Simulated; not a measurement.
Calculated with an electronic-structure code (gas phase, PBE0-D4/def2-TZVP geometries, no zero-point term in ΔE). CCSD(T)/CBS adds triple-zeta CCSD(T) − MP2 to the extrapolated MP2 energy (def2 sets, frozen cores). DFT in def2-TZVPP. B3LYP here is the variant with VWN-RPA as its local correlation; programs differ in this. Each species was taken in one conformer, which may not be the lowest.

`[SiH3]OC[SiH2]S` + `BNC` → `BN(C)[SiH2]S` + `CO[SiH3]`  (ligand exchange at the Si–C bond)

`[SiH3]OC[SiH2]S`:

Z-matrix (Å, degrees):
```
Si
O 1 1.648
H 1 1.481 2 106.3
H 1 1.489 2 110.5 3 -120.1
H 1 1.489 2 110.4 3 120.1
C 2 1.422 1 121.1 3 -179.0
Si 6 1.887 2 107.6 1 178.6
H 6 1.100 2 110.9 1 -61.0
H 6 1.098 2 111.0 1 58.2
S 7 2.132 6 109.8 2 -58.1
H 7 1.485 6 108.7 2 64.4
H 7 1.485 6 110.4 2 -174.9
H 10 1.345 7 92.5 6 51.9
```

`BNC`:

Cartesian coordinates in Å:
```
B 1.159 0.541 -0.589
N -0.121 0.506 -0.068
C -0.808 -0.644 0.472
H 1.803 -0.470 -0.612
H 1.587 1.580 -1.000
H -0.666 1.355 -0.047
H -0.150 -1.510 0.411
H -1.081 -0.493 1.521
H -1.722 -0.866 -0.088
```

`BN(C)[SiH2]S`:

Z-matrix (Å, degrees):
```
C
N 1 1.461
H 1 1.095 2 111.2
H 1 1.090 2 109.6 3 120.0
H 1 1.095 2 111.2 3 -120.2
Si 2 1.752 1 112.9 3 62.9
B 2 1.396 1 121.4 3 -119.2
S 6 2.119 2 115.3 1 -172.8
H 6 1.485 2 108.7 1 -55.3
H 6 1.486 2 107.4 1 62.8
H 7 1.200 2 118.8 1 0.6
H 7 1.195 2 119.9 1 -179.1
H 8 1.344 6 94.9 2 -68.8
```

`CO[SiH3]`:

Z-matrix (Å, degrees):
```
C
O 1 1.408
H 1 1.091 2 108.3
H 1 1.096 2 111.5 3 119.2
H 1 1.096 2 111.5 3 -119.2
Si 2 1.642 1 122.4 3 -179.7
H 6 1.481 2 106.5 1 179.8
H 6 1.490 2 110.9 1 59.7
H 6 1.490 2 110.9 1 -60.1
```

```tsv
level	ΔE (kcal/mol)	difference from CCSD(T)/CBS
PBE-D4	-9.0	2.6
r2SCAN-D4	-10.7	0.9
PBE0-D4	-9.9	1.7
B3LYP-D4	-10.6	1.0
ωB97X-V	-10.7	0.9
ωB97M-V	-10.8	0.8
B2PLYP	-11.0	0.6
PBE	-8.6	3.0
r2SCAN	-10.6	1.0
PBE0	-9.5	2.1
B3LYP	-9.8	1.8
HF/def2-TZVPP	-12.1	-0.5
MP2/def2-TZVPP	-12.6	-1.0
SCS-MP2/def2-TZVPP	-12.4	-0.8
CCSD/def2-TZVPP	-11.6	0.0
CCSD(T)/def2-TZVPP	-11.7	-0.1
HF/def2-QZVPP	-12.3	-0.7
MP2/def2-QZVPP	-12.6	-1.0
SCS-MP2/def2-QZVPP	-12.4	-0.8
HF/CBS(def2)	-12.3	-0.7
MP2/CBS(def2)	-12.5	-0.9
CCSD/CBS(def2)	-11.6	0.0
CCSD(T)/CBS	-11.6	0
```

Largest T1 diagnostic among the species: 0.012.

From PBE to PBE0 (25 % exact exchange), in def2-TZVPP and without D4, ΔE moves by −1.0 kcal/mol. The D4 term adds −0.8 kcal/mol with B3LYP and −0.4 kcal/mol with PBE0; it sums over pairs of atoms, weighted by their polarisabilities, and B3LYP, whose exchange is more repulsive, gets the larger term.

CCSD(T)/CBS has its own doubt, a few kJ/mol and more with outer-core shells, so smaller differences from it don't rank the levels.

Wall-clock times of runs on species here (9 to 13 atoms): PBE-D4/def2-TZVPP single point (4 runs), 0.9 to 4.2 s each; B3LYP-D4/def2-TZVPP single point (4 runs), 1.1 to 10 s each; B97M-V/def2-TZVPP single point (3 runs), 2.5 to 16 s each; wB97M-V/def2-TZVPP single point (4 runs), 3 to 21 s each; MP2/def2-QZVPP single point (4 runs), 4.6 to 54 s each; CCSD(T)/def2-TZVPP single point (4 runs), 10 s to 7.1 min each. They ran on 2 to 4 threads of Arm Neoverse V1 or Arm Neoverse V2 (where recorded). Some hosts were shared with other jobs. The program was a development build.
